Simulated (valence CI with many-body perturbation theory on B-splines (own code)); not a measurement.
**E1 line list for Rf98+**

Method: configuration interaction combined with many-body perturbation theory (CI+MBPT): four valence electrons over a frozen Dirac-Fock core [He], radial functions for each j: 11 s, 11 p, 10 d, 8 f, 5 g, 2 h, with the one-electron correlation potential Σ1 (screened to all orders), the two-electron term Σ2, the three-electron term Σ3, Breit, model QED; selected single and double excitations, second order for the rest, scaled by the run's own slope (own B-spline code, finite nucleus).

The last digits are not significant, and no measured levels were compared; by estimate large intervals hold to a few tenths of a per cent, small ones and those within an open d or f shell to about a per cent. Among the levels kept, up to 1200 cm⁻¹ of a level comes from second order outside the variational space, and about a tenth of that is noise between levels of different J, which matters for small intervals.

Lines 101 to 150 of 600 in falling wavelength, among levels below 36532 eV, chosen from the strongest by gf and those to the six lowest levels. Wavelengths and rates use the calculated energies. Electric multipoles are in the length gauge with retardation, E1 and E2 with the static RPA response of the core. Weak lines are less certain than strong ones. Lines between different terms over intervals too small for the method are left out, as are lines whose strength nearly cancels. The highest levels of a list are the least certain.

Levels are named by their leading jj configuration (3d3/2^4 stands for four electrons in 3d with j = 3/2), which in mixed levels can hold well under half, so a name can repeat and another be missing. Letters in brackets count levels of one name in rising energy.

```
λ vac (nm)                           Upper                           Lower   A (s⁻¹)  S (a.u.)
    0.5446  (2s 2p1/2 2p3/2 3d3/2) J=1 [d]  (2s 2p1/2 2p3/2 3p1/2) J=1 [c]  1.90e+13  4.54e-03
    0.5445  (2s 2p1/2 2p3/2 3d3/2) J=2 [d]  (2s 2p1/2 2p3/2 3p1/2) J=1 [c]  2.45e+13  9.75e-03
    0.5428  (2s 2p1/2 2p3/2 3d3/2) J=2 [b]  (2s 2p1/2 2p3/2 3p1/2) J=2 [b]  2.38e+13  9.39e-03
    0.5415  (2s 2p1/2 2p3/2 3d3/2) J=0 [b]  (2s 2p1/2 2p3/2 3p1/2) J=1 [c]  2.43e+13  1.90e-03
    0.5388  (2s 2p1/2 2p3/2 3d3/2) J=1 [b]  (2s 2p1/2 2p3/2 3p1/2) J=2 [b]  2.96e+13  6.86e-03
    0.5367  (2s 2p1/2 2p3/2 3d5/2) J=1 [a]          (2p1/2^2 2p3/2 3s) J=1  5.63e+12  1.29e-03
    0.5361       (2p1/2^2 2p3/2 3d3/2) J=2             (2s 2p1/2^2 4s) J=1  5.94e+12  2.26e-03
    0.5337  (2s 2p1/2 2p3/2 3d3/2) J=3 [a]      (2s 2p1/2 2p3/2 3p1/2) J=3  4.10e+12  2.15e-03
    0.5330          (2s^2 2p3/2 3d3/2) J=2          (2s^2 2p3/2 3p1/2) J=1  1.93e+13  7.22e-03
    0.5327          (2s^2 2p3/2 3d3/2) J=2          (2s^2 2p3/2 3p1/2) J=2  1.91e+13  7.14e-03
    0.5325          (2s 2p1/2^2 3d3/2) J=1          (2s 2p1/2^2 3p1/2) J=0  2.67e+13  5.96e-03
    0.5322  (2s 2p1/2 2p3/2 3p3/2) J=2 [a]     (2s 2p1/2 2p3/2 3s) J=2 [b]  1.14e+13  4.26e-03
    0.5320       (2p1/2^2 2p3/2 3d3/2) J=2       (2p1/2^2 2p3/2 3p1/2) J=2  1.98e+13  7.36e-03
    0.5318       (2p1/2^2 2p3/2 3d3/2) J=1             (2s 2p1/2^2 4s) J=1  1.02e+13  2.27e-03
    0.5316  (2s 2p1/2 2p3/2 3d5/2) J=3 [b]          (2p1/2^2 2p3/2 3s) J=2  8.14e+12  4.23e-03
    0.5311          (2s 2p1/2^2 3d3/2) J=1          (2s 2p1/2^2 3p1/2) J=1  1.36e+13  3.03e-03
    0.5309       (2p1/2^2 2p3/2 3d3/2) J=2       (2p1/2^2 2p3/2 3p1/2) J=1  1.41e+13  5.20e-03
    0.5308       (2p1/2^2 2p3/2 3p3/2) J=1          (2p1/2^2 2p3/2 3s) J=1  2.66e+13  5.90e-03
    0.5307          (2s 2p1/2^2 3p3/2) J=1             (2s 2p1/2^2 3s) J=0  3.70e+13  8.20e-03
    0.5304          (2s 2p1/2^2 3d3/2) J=2          (2s 2p1/2^2 3p1/2) J=1  3.99e+13  1.47e-02
    0.5304          (2s^2 2p3/2 3d3/2) J=3          (2s^2 2p3/2 3p1/2) J=2  3.91e+13  2.02e-02
    0.5301  (2s 2p1/2 2p3/2 3d3/2) J=2 [a]  (2s 2p1/2 2p3/2 3p1/2) J=2 [a]  1.85e+13  6.81e-03
    0.5297       (2p1/2^2 2p3/2 3d3/2) J=3       (2p1/2^2 2p3/2 3p1/2) J=2  4.04e+13  2.08e-02
    0.5289  (2s 2p1/2 2p3/2 3p3/2) J=1 [a]     (2s 2p1/2 2p3/2 3s) J=1 [a]  4.35e+13  9.53e-03
    0.5287          (2s^2 2p3/2 3d3/2) J=1          (2s^2 2p3/2 3p1/2) J=1  3.25e+13  7.12e-03
    0.5286       (2p1/2^2 2p3/2 3d3/2) J=0             (2s 2p1/2^2 4s) J=1  1.26e+13  9.17e-04
    0.5285          (2s^2 2p3/2 3d3/2) J=1          (2s^2 2p3/2 3p1/2) J=2  6.75e+12  1.48e-03
    0.5282          (2s^2 2p1/2 3d3/2) J=2          (2s^2 2p1/2 3p1/2) J=1  4.03e+13  1.46e-02
    0.5281  (2s 2p1/2 2p3/2 3d3/2) J=2 [c]  (2s 2p1/2 2p3/2 3p1/2) J=2 [c]  1.08e+13  3.94e-03
    0.5280  (2s 2p1/2 2p3/2 3d3/2) J=1 [a]  (2s 2p1/2 2p3/2 3p1/2) J=2 [a]  6.20e+12  1.35e-03
    0.5279  (2s 2p1/2 2p3/2 3d3/2) J=2 [a]  (2s 2p1/2 2p3/2 3p1/2) J=1 [a]  2.00e+13  7.25e-03
    0.5279  (2s 2p1/2 2p3/2 3d3/2) J=3 [a]  (2s 2p1/2 2p3/2 3p1/2) J=2 [a]  3.52e+13  1.79e-02
    0.5278  (2s 2p1/2 2p3/2 3d3/2) J=3 [c]  (2s 2p1/2 2p3/2 3p1/2) J=2 [c]  3.95e+13  2.00e-02
    0.5277       (2p1/2^2 2p3/2 3d3/2) J=1       (2p1/2^2 2p3/2 3p1/2) J=2  7.01e+12  1.53e-03
    0.5276  (2s 2p1/2 2p3/2 3d3/2) J=2 [c]  (2s 2p1/2 2p3/2 3p1/2) J=1 [b]  2.64e+13  9.58e-03
    0.5274       (2p1/2^2 2p3/2 3p3/2) J=1          (2p1/2^2 2p3/2 3s) J=2  5.58e+12  1.21e-03
    0.5267       (2p1/2^2 2p3/2 3d3/2) J=1       (2p1/2^2 2p3/2 3p1/2) J=1  2.36e+13  5.11e-03
    0.5266      (2s 2p1/2 2p3/2 3d3/2) J=4      (2s 2p1/2 2p3/2 3p1/2) J=3  4.05e+13  2.63e-02
    0.5264  (2s 2p1/2 2p3/2 3p3/2) J=3 [c]     (2s 2p1/2 2p3/2 3s) J=2 [c]  5.02e+13  2.53e-02
    0.5263  (2s 2p1/2 2p3/2 3p3/2) J=2 [c]     (2s 2p1/2 2p3/2 3s) J=1 [c]  4.73e+13  1.70e-02
    0.5263  (2s 2p1/2 2p3/2 3p3/2) J=2 [b]     (2s 2p1/2 2p3/2 3s) J=2 [b]  3.07e+13  1.10e-02
    0.5260       (2p1/2^2 2p3/2 3p3/2) J=3          (2p1/2^2 2p3/2 3s) J=2  4.68e+13  2.35e-02
    0.5258  (2s 2p1/2 2p3/2 3d3/2) J=1 [a]  (2s 2p1/2 2p3/2 3p1/2) J=1 [a]  3.42e+13  7.36e-03
    0.5256  (2s 2p1/2 2p3/2 3p3/2) J=2 [c]     (2s 2p1/2 2p3/2 3s) J=2 [c]  7.09e+12  2.54e-03
    0.5256          (2s^2 2p3/2 3d3/2) J=0          (2s^2 2p3/2 3p1/2) J=1  3.99e+13  2.86e-03
    0.5252          (2s^2 2p3/2 3p3/2) J=1             (2s^2 2p3/2 3s) J=1  4.80e+13  1.03e-02
    0.5243  (2s 2p1/2 2p3/2 3d3/2) J=3 [b]      (2s 2p1/2 2p3/2 3p1/2) J=3  1.90e+13  9.44e-03
    0.5242  (2s 2p1/2 2p3/2 3d3/2) J=1 [c]  (2s 2p1/2 2p3/2 3p1/2) J=1 [b]  7.17e+12  1.53e-03
    0.5242  (2s 2p1/2 2p3/2 3d3/2) J=1 [c]      (2s 2p1/2 2p3/2 3p1/2) J=0  2.45e+13  5.23e-03
    0.5239  (2s 2p1/2 2p3/2 3d3/2) J=0 [a]  (2s 2p1/2 2p3/2 3p1/2) J=1 [a]  4.19e+13  2.97e-03
```

The calculation behind this took 1.7 min of wall time on one thread of AMD EPYC 7R43 (Zen 3). The host was shared, so the time is rough.
